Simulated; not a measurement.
Values are calculated unless marked as measured or tabulated.
Isoelectronic series with 65 electrons, all held in the configuration [Kr] 4d10 4f14 5s2 5p3, which need not be the ground one along the series. Level of theory: Dirac Kohn-Sham, PBE, spin-unpolarised, spherical densities, finite nucleus; open shells fill j = l - 1/2 first; Fermi nuclear charge, rms radius of each element as measured or else 0.836 A^(1/3) + 0.57 fm (a radial shooting solver on a logarithmic mesh with Libxc functionals). Total energies (hartree) and mean radii <r> (bohr):

[
 {"ion": "Pt13+", "E (hartree)": "-18390.1684", "5p3/2": "0.9993", "5p1/2": "0.9376"},
 {"ion": "Rn21+", "E (hartree)": "-23446.7221", "5p3/2": "0.7951", "5p1/2": "0.7398"},
 {"ion": "Pu29+", "E (hartree)": "-29312.3006", "5p3/2": "0.6633", "5p1/2": "0.6094"},
 {"ion": "No37+", "E (hartree)": "-36098.3126", "5p3/2": "0.5699", "5p1/2": "0.5148"},
 {"ion": "Ds45+", "E (hartree)": "-43964.4244", "5p3/2": "0.4995", "5p1/2": "0.4416"},
 {"ion": "Og53+", "E (hartree)": "-53163.3141", "5p3/2": "0.4444", "5p1/2": "0.3818"}
]

Timing: 6 timed runs behind this took 0.16 to 0.19 s of wall time each (median 0.17 s), on one thread (processor not recorded).
